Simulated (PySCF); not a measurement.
C2H6O2, SMILES OCCO.

Geometry optimised at B3LYP-D3(BJ)/def2-SVP. Other conformers were not sampled.

Two levels are set side by side: PBE/def2-TZVP (PySCF) and r2SCAN/def2-TZVP (PySCF). Same geometry, gas phase. Differences are taken from unrounded values.

```json
[
 {"quantity": "orbital gap (eV)", "r2SCAN": "7.07"},
 {"quantity": "highest occupied level (eV)", "r2SCAN": "-6.39"},
 {"quantity": "lowest empty level (eV)", "r2SCAN": "0.68"},
 {"quantity": "dipole moment (D)", "r2SCAN": "2.52"},
 {"quantity": "mean polarisability (bohr³)", "r2SCAN": "35.3"}
]
```

Question: What does PBE give, and how far is it from r2SCAN? (The exact figures need the calculation; the answer reports its results.)

Answer: 
```tsv
quantity	PBE	PBE minus r2SCAN
orbital gap (eV)	5.93	-1.14
highest occupied level (eV)	-6.04	0.35
lowest empty level (eV)	-0.11	-0.79
dipole moment (D)	2.47	-0.05
mean polarisability (bohr³)	36.3	1.0
```

Rough cost on one machine, each run with all the roots and properties that it gave: r2SCAN against PBE about 5 times.
